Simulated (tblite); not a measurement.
4,4-dimethyl-1,3-dioxolan-2-one, C5H8O3.
SMILES with atom numbers: `[CH3:1][C:2]1([CH3:3])[CH2:4][O:5][C:6](=[O:7])[O:8]1` (hydrogens: H9, H10, H11 on C1; H12, H13, H14 on C3; H15, H16 on C4)

Computed with GFN2-xTB (tblite), gas phase: L-BFGS steps from a force-field or distance-geometry start until the largest atomic force falls under 0.01 eV/Å.

Step 10: E = -735.3661 eV
```
atom  x, y, z in Å  |  force x, y, z in eV/Å
C1     -0.4166    1.4453    0.2697   -0.072  -0.078  -0.043
C2     -0.2185   -0.0746    0.1271    0.075   0.007   0.062
C3     -1.4633   -0.9085    0.4181   -0.004   0.069  -0.091
C4      0.4800   -0.3656   -1.2255    0.161   0.007   0.105
O5      1.8556   -0.2676   -0.8873    0.113   0.118  -0.053
C6      2.0073   -0.2991    0.4540    0.001  -0.014  -0.054
O7      3.0477   -0.2007    1.0164   -0.090  -0.156  -0.110
O8      0.8173   -0.4393    1.0528    0.003   0.053   0.096
H9      0.5648    1.9256    0.2670   -0.130  -0.012  -0.060
H10    -1.0003    1.8244   -0.5636   -0.066   0.025  -0.018
H11    -0.9145    1.7161    1.1982    0.018  -0.203   0.003
H12    -1.5357   -1.1063    1.4858    0.061   0.116  -0.062
H13    -1.4357   -1.8617   -0.1033    0.108  -0.027   0.032
H14    -2.3516   -0.3785    0.0956   -0.067   0.093  -0.017
H15     0.2465    0.3757   -1.9956    0.061  -0.086   0.095
H16     0.3093   -1.3762   -1.6208   -0.171   0.090   0.116
```

Step 11: E = -735.3757 eV
```
atom  x, y, z in Å  |  force x, y, z in eV/Å
C1     -0.4267    1.4469    0.2713   -0.019  -0.063  -0.049
C2     -0.2155   -0.0706    0.1258    0.088  -0.046   0.030
C3     -1.4634   -0.9026    0.4138    0.044   0.038  -0.050
C4      0.4859   -0.3691   -1.2272    0.110   0.064   0.110
O5      1.8610   -0.2668   -0.8858    0.078   0.080  -0.135
C6      2.0149   -0.3045    0.4547   -0.253  -0.039  -0.190
O7      3.0564   -0.2203    1.0111    0.107  -0.124   0.044
O8      0.8229   -0.4359    1.0534   -0.060   0.094   0.065
H9      0.5472    1.9393    0.2679   -0.074  -0.013  -0.078
H10    -1.0172    1.8272   -0.5574   -0.060  -0.011   0.001
H11    -0.9178    1.7098    1.2055   -0.015  -0.210  -0.002
H12    -1.5365   -1.0976    1.4815    0.053   0.125  -0.027
H13    -1.4308   -1.8620   -0.0970    0.076   0.012   0.000
H14    -2.3521   -0.3710    0.0919   -0.023   0.049  -0.036
H15     0.2538    0.3709   -2.0033    0.075  -0.151   0.163
H16     0.3103   -1.3847   -1.6175   -0.126   0.196   0.155
```

Step 12: E = -735.3872 eV
```
atom  x, y, z in Å  |  force x, y, z in eV/Å
C1     -0.4398    1.4476    0.2725    0.037  -0.027  -0.044
C2     -0.2104   -0.0661    0.1247    0.065  -0.067  -0.029
C3     -1.4628   -0.8947    0.4077    0.089  -0.002   0.006
C4      0.4956   -0.3722   -1.2269    0.003   0.108   0.085
O5      1.8693   -0.2645   -0.8864    0.006   0.019  -0.158
C6      2.0223   -0.3118    0.4531   -0.370  -0.052  -0.238
O7      3.0661   -0.2479    1.0037    0.239  -0.097   0.170
O8      0.8293   -0.4295    1.0552   -0.092   0.126  -0.009
H9      0.5239    1.9565    0.2674   -0.001  -0.010  -0.093
H10    -1.0399    1.8303   -0.5493   -0.054  -0.065   0.025
H11    -0.9225    1.6976    1.2143   -0.052  -0.203  -0.008
H12    -1.5366   -1.0842    1.4758    0.037   0.129   0.014
H13    -1.4233   -1.8619   -0.0892    0.030   0.060  -0.036
H14    -2.3527   -0.3609    0.0864    0.054  -0.016  -0.058
H15     0.2645    0.3618   -2.0101    0.067  -0.156   0.189
H16     0.3093   -1.3913   -1.6102   -0.057   0.255   0.183
```

Task: Estimate the geometry and energy of step 13. (The exact step hangs on the optimiser's Hessian estimate; all steps are aligned on step 12, rigid shifts and turns removed.)

Result: E = -735.3986 eV, largest force 0.305 eV/Å
```
atom  x, y, z in Å  |  force x, y, z in eV/Å
C1     -0.4533    1.4480    0.2735    0.069   0.016  -0.026
C2     -0.2040   -0.0616    0.1232    0.012  -0.031  -0.079
C3     -1.4607   -0.8864    0.4015    0.110  -0.029   0.053
C4      0.5067   -0.3739   -1.2244   -0.112   0.117   0.042
O5      1.8788   -0.2621   -0.8897   -0.068  -0.042  -0.101
C6      2.0278   -0.3203    0.4487   -0.257  -0.049  -0.156
O7      3.0753   -0.2807    0.9961    0.200  -0.082   0.196
O8      0.8353   -0.4199    1.0564   -0.072   0.128  -0.087
H9      0.4987    1.9756    0.2652    0.060  -0.009  -0.098
H10    -1.0659    1.8322   -0.5394   -0.044  -0.118   0.041
H11    -0.9287    1.6808    1.2235   -0.071  -0.181  -0.018
H12    -1.5362   -1.0670    1.4704    0.023   0.120   0.050
H13    -1.4151   -1.8606   -0.0818   -0.011   0.090  -0.065
H14    -2.3516   -0.3506    0.0791    0.131  -0.080  -0.077
H15     0.2773    0.3490   -2.0146    0.027  -0.070   0.143
H16     0.3080   -1.3934   -1.5991    0.001   0.221   0.181
```

The energy changes by -0.0114 eV. The first-order estimate −F·Δx gives -0.0159 eV and the mean of the old and new forces, exact on a quadratic surface, -0.0114 eV. The step makes an angle of 74° with the force vector and moves no atom by more than 0.035 Å.

What follows is the cost of the whole relaxation. On an Arm Neoverse V1 with one thread, shared host with 32 logical CPUs at a one-minute load of 20, this took 0.43 s of wall time.
